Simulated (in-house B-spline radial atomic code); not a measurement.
Checks on a self-consistent run for Fm, [Rn] 5f11 7s2 7d1. Computed with a B-spline radial code for spherical atoms: Dirac-Hartree-Fock, average of configuration, Fermi nucleus of rms radius 5.88517 fm.

| orbital | q | ε (Eh) | <1/r> | <r²> | small-component weight |
| --- | --- | --- | --- | --- | --- |
| 1s1/2 | 2 | -5256.72275 | 143.397 | 0.000205096 | 0.15514 |
| 2s1/2 | 2 | -1022.21663 | 37.0062 | 0.0029753 | 0.037227 |
| 2p1/2 | 2 | -987.86133 | 37.0018 | 0.00201042 | 0.037448 |
| 2p3/2 | 4 | -772.80903 | 25.1066 | 0.00316341 | 0.030475 |
| 3s1/2 | 2 | -268.44719 | 13.3215 | 0.0193119 | 0.012943 |
| 3p1/2 | 2 | -252.71089 | 13.2317 | 0.0172079 | 0.012915 |
| 3p3/2 | 4 | -201.63800 | 10.0834 | 0.0232018 | 0.010876 |
| 3d3/2 | 4 | -177.35343 | 9.9657 | 0.01727 | 0.010731 |
| 3d5/2 | 6 | -167.60691 | 9.3895 | 0.0188399 | 0.010247 |
| 4s1/2 | 2 | -73.68745 | 5.70113 | 0.0880281 | 0.0048252 |
| 4p1/2 | 2 | -66.35197 | 5.59282 | 0.0869328 | 0.0047279 |
| 4p3/2 | 4 | -52.32878 | 4.54485 | 0.111782 | 0.0039928 |
| 4d3/2 | 4 | -40.79867 | 4.36463 | 0.108963 | 0.0037606 |
| 4d5/2 | 6 | -38.29455 | 4.16184 | 0.116592 | 0.0035806 |
| 5s1/2 | 2 | -17.86436 | 2.55607 | 0.364827 | 0.0016266 |
| 5p1/2 | 2 | -14.76143 | 2.44423 | 0.389733 | 0.0015254 |
| 5p3/2 | 4 | -11.16263 | 2.0531 | 0.499335 | 0.0012542 |
| 4f5/2 | 6 | -23.09986 | 3.91118 | 0.10567 | 0.0032139 |
| 4f7/2 | 8 | -22.41263 | 3.83531 | 0.109194 | 0.0031393 |
| 5d3/2 | 4 | -6.53848 | 1.83122 | 0.607305 | 0.0010344 |
| 5d5/2 | 6 | -5.98853 | 1.75016 | 0.653412 | 0.00096915 |
| 6s1/2 | 2 | -3.01199 | 1.07165 | 1.77258 | 0.00040064 |
| 6p1/2 | 2 | -1.97838 | 0.964498 | 2.16036 | 0.00033246 |
| 6p3/2 | 4 | -1.34920 | 0.784579 | 3.06202 | 0.00023101 |
| 5f5/2 | 4.7143 | -0.90795 | 1.27226 | 1.29649 | 0.00054841 |
| 5f7/2 | 6.2857 | -0.82758 | 1.23466 | 1.38496 | 0.00052067 |
| 7s1/2 | 2 | -0.38095 | 0.359264 | 13.5273 | 4.7217e-05 |
| 7d3/2 | 0.4 | -0.04793 | 0.0998958 | 189.927 | 4.9343e-06 |
| 7d5/2 | 0.6 | -0.04711 | 0.0979985 | 198.457 | 4.679e-06 |

Electron-electron repulsion V_ee = 12276.7528 hartree.

Task: What total energy follows from the eigenvalues?

Result: The eigenvalues count the repulsion twice, so E = Σqε - V_ee = -22586.673 - 12276.753 = -34863.426 hartree; the run printed -34863.426.

Task: Does the Dirac virial theorem hold?

Result: For a point nucleus E = -2c²Σq·w, with w the small-component weight. Here Σq·w = 0.92677 and c = 137.0360, so the ratio E/(-2c²Σq·w) is 1.001608; the finite nucleus accounts for the departure from 1.

Task: What diamagnetic shielding (Lamb formula) and susceptibility (Langevin formula) do the radii give?

Result: σ = (α²/3)Σq<1/r> = 920.048/(3·137.036²) = 16331 ppm, and χ = -0.79199×10⁻⁶·Σq<r²> = -214.4×10⁻⁶ cm³/mol with Σq<r²> = 270.7 bohr². Both are non-relativistic formulas without the paramagnetism of open shells; for so heavy an element the full relativistic shielding is larger by tens of per cent and can be twice as large.

The run behind this took 6.8 s of wall time on one thread (processor not recorded).
